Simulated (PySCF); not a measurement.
H₃O₃Si, SMILES O[Si](O)O (connectivity only; charge and spin as stated), charge +1, multiplicity 1. Atoms are numbered in the order given.

```xyz
7

O     -1.5110     0.4257     0.0000
Si     0.0121    -0.0061     0.0000
O      1.1254     1.1256     0.0000
O      0.2059    -1.5772     0.0000
H     -1.8446     1.3401     0.0000
H      2.0959     1.0643     0.0000
H      1.0171    -2.1116     0.0000
```
Charge +1, spin multiplicity 1.

Coordinates come from a TPSSh-D3(BJ)/def2-SVP optimisation. The multiplicity is an assumed one; other spin states were not compared. The isomer is the one that the SMILES or the coordinates give; other isomers of the formula were not compared. The values are those of a single conformer.

These are HF/def2-TZVPD in PySCF values and carry that method's errors.

ESP charges are fitted to the potential on shells at 1.4 to 2.0 van der Waals radii. Atomic charges (e):

| atom | meta-Löwdin | IAO | ESP fit |
|---|---|---|---|
| O1 | ___ | -0.79 | -0.57 |
| Si2 | ___ | 2.05 | 1.35 |
| O3 | ___ | -0.80 | -0.64 |
| O4 | ___ | -0.79 | -0.57 |
| H5 | ___ | 0.44 | 0.48 |
| H6 | ___ | 0.45 | 0.49 |
| H7 | ___ | 0.44 | 0.46 |

Task: Complete the blanks. (The exact figures need the calculation; the answer reports its results.)

Result: 
- O1, meta-Löwdin: -0.73
- Si2, meta-Löwdin: 1.94
- O3, meta-Löwdin: -0.75
- O4, meta-Löwdin: -0.73
- H5, meta-Löwdin: 0.42
- H6, meta-Löwdin: 0.42
- H7, meta-Löwdin: 0.42
